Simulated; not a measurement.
Al2C2S2N2Cl4⁻, that is (Cl2Al-mu-NCS)2 with one electron more. Total charge -1; doublet. Geometry PBE0-D4/def2-SVP, that of the neutral singlet; atoms count from 1.

```
atom   x (Å)   y (Å)   z (Å)
 Al1  -0.768   0.299   1.178
 Cl2  -1.950  -1.188   2.060
 Cl3  -0.707   2.219   2.012
  N4   1.009  -0.357   0.749
  C5   1.962  -0.678   1.452
  S6   3.166  -1.081   2.338
 Al7   0.761  -0.320  -1.178
 Cl8   0.675  -2.250  -1.984
 Cl9   1.953   1.143  -2.086
 N10  -1.009   0.357  -0.749
 C11  -1.952   0.707  -1.452
 S12  -3.141   1.149  -2.339
```

The highest occupied level of the charge -1 doublet lies above zero (up to 0.11 eV). By energy differences its removal costs 1.33 eV (vertical, to the charge 0 singlet, at PBE0-D4/def2-TZVP); self-interaction error and the lack of diffuse functions both raise the level.

**Question.** Estimate the Mulliken populations from the PBE0/def2-TZVP orbitals of the program.

**Answer.** 
```tsv
atom	charge (e)	spin (α − β)
Al1	0.46	0.11
Cl2	-0.31	0.01
Cl3	-0.31	0.01
N4	-0.15	-0.05
C5	0.09	0.30
S6	-0.27	0.13
Al7	0.46	0.11
Cl8	-0.31	0.01
Cl9	-0.31	0.01
N10	-0.15	-0.05
C11	0.09	0.30
S12	-0.27	0.13
```
Mulliken values and Mayer orders depend strongly on the basis.

**Question.** Where does the spin sit?

**Answer.** Summed by element: Al 0.21, Cl 0.03, N -0.11, C 0.60, S 0.27, of 1 unpaired in all. Largest on single atoms: C11 0.30, C5 0.30, S12 0.13.

**Question.** And the Mayer bond orders between bonded heavy atoms (over 0.3)?

**Answer.** Al1–Cl2 1.11 (2.09 Å); Al1–Cl3 1.11 (2.09 Å); Al1–N4 0.72 (1.94 Å); Al1–N10 0.72 (1.94 Å); N4–C5 1.75 (1.23 Å); N4–Al7 0.72 (1.94 Å); C5–S6 2.06 (1.55 Å); Al7–Cl8 1.11 (2.09 Å); Al7–Cl9 1.11 (2.09 Å); Al7–N10 0.72 (1.94 Å); N10–C11 1.75 (1.23 Å); C11–S12 2.06 (1.55 Å).
